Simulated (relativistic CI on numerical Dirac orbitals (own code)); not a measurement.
**Forbidden lines of No⁴⁶⁺**

Computed by Dirac-Coulomb-Breit CI, orbitals from a KLI potential per configuration, QED by a radiative potential, unscaled Slater integrals (own radial code, finite nucleus).

Configuration list (outside the closed core [Ar] 3d10): 4s2.4p6.4d10.4f10, 4s2.4p6.4d9.4f11, 4s2.4p6.4d10.4f9.5s, 4s2.4p6.4d8.4f12, 4s2.4p5.4d10.4f11, 4s2.4p6.4d10.4f8.5s2, 4s2.4p6.4d10.4f9.5p, 4s2.4p6.4d10.4f8.5s.5p, 4s2.4p6.4d9.4f10.5s, 4s2.4p4.4d10.4f12, 4s.4p6.4d10.4f11, 4s2.4p5.4d9.4f12, 4p6.4d10.4f12, 4s.4p6.4d9.4f12, 4p6.4d10.4f11.5s, 4p6.4d10.4f11.5p, 4p6.4d10.4f10.5s2. Levels of other configurations are missing.

```csv
λ vac (Å),Lower,Upper,Type,A (s⁻¹),log gf
375.96,4s2.4p6.4d10.4f10 3H_6 [4],4s2.4p6.4d10.4f10 3H_5 [35],M1,3.68e+04,-5.07
384.07,4s2.4p6.4d10.4f10 5I_8 [1],4s2.4p6.4d10.4f10 3I_7 [19],M1,1.38e+04,-5.34
409.66,4s2.4p6.4d10.4f10 3F_4 [6],4s2.4p6.4d10.4f10 3H_5 [35],M1,1.44e+04,-5.40
415.20,4s2.4p6.4d10.4f10 5I_8 [1],4s2.4p6.4d10.4f10 3L_9 [16],M1,1.50e+04,-5.13
418.07,4s2.4p6.4d10.4f10 3H_6 [4],4s2.4p6.4d10.4f10 1K_7 [30],M1,1.01e+04,-5.40
421.60,4s2.4p6.4d10.4f10 3F_4 [5],4s2.4p6.4d10.4f10 1G_4 [33],M1,5.52e+04,-4.88
423.15,4s2.4p6.4d10.4f10 3G_5 [2],4s2.4p6.4d10.4f10 3G_5 [24],M1,3.11e+04,-5.04
472.74,4s2.4p6.4d10.4f10 3H_6 [4],4s2.4p6.4d10.4f10 3H_6 [27],M1,6.08e+04,-4.58
491.20,4s2.4p6.4d10.4f10 5I_8 [1],4s2.4p6.4d10.4f10 5I_8 [9],M1,1.15e+05,-4.15
518.51,4s2.4p6.4d10.4f10 3H_6 [4],4s2.4p6.4d10.4f10 1I_6 [23],M1,1.12e+04,-5.23
531.56,4s2.4p6.4d10.4f10 3F_4 [6],4s2.4p6.4d10.4f10 3H_4 [26],M1,2.87e+04,-4.96
545.48,4s2.4p6.4d10.4f10 3F_4 [6],4s2.4p6.4d10.4f10 5D_3 [25],M1,6.26e+04,-4.71
551.11,4s2.4p6.4d10.4f10 1D_2 [7],4s2.4p6.4d10.4f10 3F_2 [32],M1,5.29e+04,-4.92
558.05,4s2.4p6.4d10.4f10 1D_2 [7],4s2.4p6.4d10.4f10 5D_1 [31],M1,9.37e+04,-4.88
568.23,4s2.4p6.4d10.4f10 3D_2 [3],4s2.4p6.4d10.4f10 5S_2 [15],M1,9.46e+04,-4.64
569.46,4s2.4p6.4d10.4f10 3G_5 [2],4s2.4p6.4d10.4f10 5G_6 [12],M1,3.20e+04,-4.69
576.53,4s2.4p6.4d10.4f10 3D_2 [3],4s2.4p6.4d10.4f10 3D_1 [14],M1,1.17e+05,-4.76
578.26,4s2.4p6.4d10.4f10 3D_2 [3],4s2.4p6.4d10.4f10 5F_3 [13],M1,5.86e+04,-4.69
585.09,4s2.4p6.4d10.4f10 5I_8 [1],4s2.4p6.4d10.4f10 5I_7 [8],M1,1.72e+05,-3.88
586.41,4s2.4p6.4d10.4f10 3G_5 [2],4s2.4p6.4d10.4f10 3G_4 [11],M1,1.37e+05,-4.20
597.43,4s2.4p6.4d10.4f10 3G_5 [2],4s2.4p6.4d10.4f10 5F_5 [10],M1,6.50e+04,-4.42
615.96,4s2.4p6.4d10.4f10 3H_6 [4],4s2.4p6.4d10.4f10 5G_5 [18],M1,7.13e+04,-4.35
616.44,4s2.4p6.4d10.4f10 3F_4 [5],4s2.4p6.4d10.4f10 3F_3 [21],M1,8.12e+04,-4.49
646.13,4s2.4p6.4d10.4f10 3F_4 [6],4s2.4p6.4d10.4f10 5D_4 [22],M1,6.30e+04,-4.45
646.77,4s2.4p6.4d10.4f10 3F_4 [6],4s2.4p6.4d10.4f10 3F_3 [21],M1,3.00e+04,-4.88
675.31,4s2.4p6.4d10.4f10 3F_4 [5],4s2.4p6.4d10.4f10 5G_5 [18],M1,2.05e+04,-4.81
714.54,4s2.4p6.4d10.4f10 1D_2 [7],4s2.4p6.4d10.4f10 5D_3 [25],M1,2.17e+04,-4.93
725.81,4s2.4p6.4d10.4f10 3H_6 [4],4s2.4p6.4d10.4f10 5G_6 [12],M1,1.85e+04,-4.72
771.86,4s2.4p6.4d10.4f10 3H_6 [4],4s2.4p6.4d10.4f10 5F_5 [10],M1,3.08e+04,-4.52
774.55,4s2.4p6.4d10.4f10 3F_4 [5],4s2.4p6.4d10.4f10 5F_3 [13],M1,2.65e+04,-4.78
```

Terms are leading LS components. Brackets give the number of a level in order of energy, since labels repeat. The list gives strong lines, with weight on those to low levels, among the lowest 400 of 9932 levels, so that lines to higher ones, which can be the strongest, are missing. Levels whose partners in the same complex of configurations lie outside the list can be far off, and so can their lines. Rates are taken at the computed energies, electric ones in the length gauge.

At this charge energies of transitions that change n are usually good to better than 1 %, and those within a shell (Δn = 0) to a few per cent.

LS names give the leading component of a level, which can be under half, so a name can repeat, a term be missing and a line seem to break the LS rules.

The calculation behind this took 12 s (wall time) on one thread (processor not recorded).
